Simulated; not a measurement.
Values are calculated unless marked as measured or tabulated.
All-electron atom: Cm58+ in [Kr] 4d2 (the NIST ground configuration).

Level of theory: non-relativistic Kohn-Sham, PBE, spin-polarised, spherical densities, point nucleus; open shells are filled with parallel spins first (spin-orbit coupling, left out, can overturn this in heavy ions); relativity is left out, which matters for an element this heavy (a radial shooting solver on a logarithmic mesh with Libxc functionals).

Energy parts (hartree):
| part | energy |
|---|---|
| total | -25739.1615 |
| kinetic | 25736.9630 |
| electron-nucleus | -55880.3145 |
| Hartree | 4736.2616 |
| exchange-correlation | -332.0717 |

Orbitals (lengths in bohr, moments of r in powers of bohr; <r^-3> diverges for s and p1/2):
orbital  occ.  eigenvalue (hartree)      <r^2>  <r^-3>
1s up       1             -4152.927  0.0003312       -
1s down     1             -4152.924  0.0003312       -
2s up       1             -824.9104   0.005056       -
2s down     1             -824.7689   0.005056       -
2p up       3             -803.2522   0.003708   32190
2p down     3             -803.1428   0.003708   32200
3s up       1             -294.0527    0.02925       -
3s down     1             -293.9679    0.02923       -
3p up       3             -283.8228    0.02654    7646
3p down     3             -283.7432    0.02652    7649
3d up       5             -265.1342    0.01988    1395
3d down     5             -265.0262    0.01988    1394
4s up       1             -144.4504     0.1079       -
4s down     1             -144.1489     0.1080       -
4p up       3             -139.7309     0.1050    2619
4p down     3             -139.4242     0.1051    2613
4d up       2             -131.3928    0.09654   464.1
4d down     0             -131.0756    0.09666   463.8

The highest occupied level is 4d up at -3575.4 eV. For comparison, the ionisation energy in NIST's Atomic Spectra Database is 3679 eV (theoretical). In exact Kohn-Sham theory the highest level is minus the ionisation energy, but local and semilocal functionals leave it too shallow, through self-interaction and a potential that decays too fast; potentials with the right tail come closer. Virial ratio -V/T = 2.00009.

Run time: the run behind this needed 0.14 s on one thread (processor not recorded).
